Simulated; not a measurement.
The numbers below are computed, except where a source is named.
No22+, configuration [Hg] (the NIST ground configuration).

Level of theory: Dirac Kohn-Sham, BLYP, spin-unpolarised, spherical densities, finite nucleus; Fermi nuclear charge, rms radius 5.9 fm (estimated from 0.836 A^(1/3) + 0.57 fm) (a radial shooting solver on a logarithmic mesh with Libxc functionals).

Energy parts (hartree):
part                       energy
total                 -36596.3562
kinetic                47856.8384
electron-nucleus      -95698.6758
Hartree                11807.8784
exchange-correlation    -562.3972

Orbitals (lengths in bohr, moments of r in powers of bohr):
orbital  occ.  eigenvalue (hartree)   <1/r>
1s1/2       2             -5512.994   149.4
2s1/2       2             -1088.448   38.79
2p1/2       2             -1055.902   38.92
2p3/2       4             -817.5291   25.71
3s1/2       2             -298.1285   13.91
3p1/2       2             -282.7993   13.85
3p3/2       4             -226.3849   10.34
3d3/2       4             -202.2923   10.25
3d5/2       6             -191.6308   9.624
4s1/2       2             -94.39388   5.981
4p1/2       2             -87.18277   5.881
4p3/2       4             -71.63437   4.680
4d3/2       4             -60.27828   4.512
4d5/2       6             -57.54146   4.292
4f5/2       6             -42.62954   4.067
4f7/2       8             -41.85346   3.985
5s1/2       2             -36.05732   2.789
5p1/2       2             -32.96674   2.691
5p3/2       4             -28.54708   2.253
5d3/2       4             -23.87990   2.086
5d5/2       6             -23.15810   2.008
6s1/2       2             -18.03088   1.470
5f5/2       0             -17.54758   1.753
5f7/2       0             -17.37662   1.728
6p1/2       0             -16.71332   1.409
6p3/2       0             -15.16770   1.237
6d3/2       0             -13.16620   1.140
6d5/2       0             -12.90382   1.110
7s1/2       0             -11.06030  0.9058

The highest occupied level is 6s1/2 at -490.65 eV. For comparison, the ionisation energy in NIST's Atomic Spectra Database is 496 eV (theoretical). In exact Kohn-Sham theory the highest level is minus the ionisation energy, but local and semilocal functionals leave it too shallow, through self-interaction and a potential that decays too fast; potentials with the right tail come closer.

The run behind this took 0.2 s (wall time) on one thread (processor not recorded).
